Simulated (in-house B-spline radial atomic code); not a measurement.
Configurations of Po II (Po+), with energies counted from [Xe] 4f14 5d10 6s2 6p3. All numbers are computed (Dirac-Hartree-Fock, average of configuration; Fermi nucleus of rms radius 5.5628 fm) with an all-electron radial atomic-structure program (B-spline basis), not measured. Energies include first-order Breit, QED and recoil terms.

Occupations are held fixed; configurations that lie above the ionisation limit could autoionise.

| configuration | E - E(ref) (eV) | highest orbital | its <r> (bohr) |
| --- | --- | --- | --- |
| [Xe] 4f14 5d10 6s2 6p2 8s1 | 12.336 | 8s1/2 | 10.08 |
| [Xe] 4f14 5d10 6s1 6p4 | 12.453 | 6p3/2 | 2.712 |
| [Xe] 4f14 5d10 5f1 6s2 6p2 | 12.966 | 5f5/2 | 8.524 |
| [Xe] 4f14 5d10 6s2 6p2 7f1 | 14.891 | 7f5/2 | 22.98 |
| [Xe] 4f14 5d10 6s1 6p3 7f1 | 27.413 | 7f5/2 | 22.69 |
| [Xe] 4f14 5d10 6s1 6p3 9f1 | 28.105 | 9f5/2 | 43.17 |
| [Xe] 4f14 5d10 6s1 6p3 10g1 | 28.44 | 10g7/2 | 69.94 |
| [Xe] 4f14 5d9 6s2 6p3 8s1 | 44.115 | 8s1/2 | 9.892 |
| [Xe] 4f13 5d10 6s2 6p3 10s1 | 195.16 | 10s1/2 | 23.75 |

Problem. Order these further configurations by energy, lowest first.
A. [Kr] 4d9 4f14 5s2 5p6 5d10 6s2 6p3 6g1
B. [Kr] 4d9 4f14 5s2 5p6 5d10 6s2 6p3 8f1
C. [Xe] 4f14 5d9 6s2 6p3 8g1
D. [Xe] 4f14 5d9 6s2 6p3 6g1
E. [Xe] 4f13 5d10 5g1 6s2 6p3

Solution. D (46.797 eV), C (47.459 eV), E (194.71 eV), A (499.42 eV), B (499.78 eV).

Problem. How far above the reference does [Xe] 4f14 5d10 5g1 6s1 6p3 lie?

Solution. 26.806 eV; its least bound orbital is 5g7/2 with <r> = 13.73 bohr.

Problem. How far above the reference does [Xe] 4f14 5d10 6s2 6p2 10g1 lie?

Solution. 15.904 eV; its least bound orbital is 10g7/2 with <r> = 69.95 bohr.

Problem. How far above the reference does [Kr] 4d9 4f14 5s2 5p6 5d10 6s2 6p3 8g1 lie?

Solution. 500.08 eV; its least bound orbital is 8g7/2 with <r> = 42.96 bohr.

Time and hardware: 20 timed runs behind this needed 1.4 to 9.1 s of wall time each (median 4.2 s), on one thread (processor not recorded).
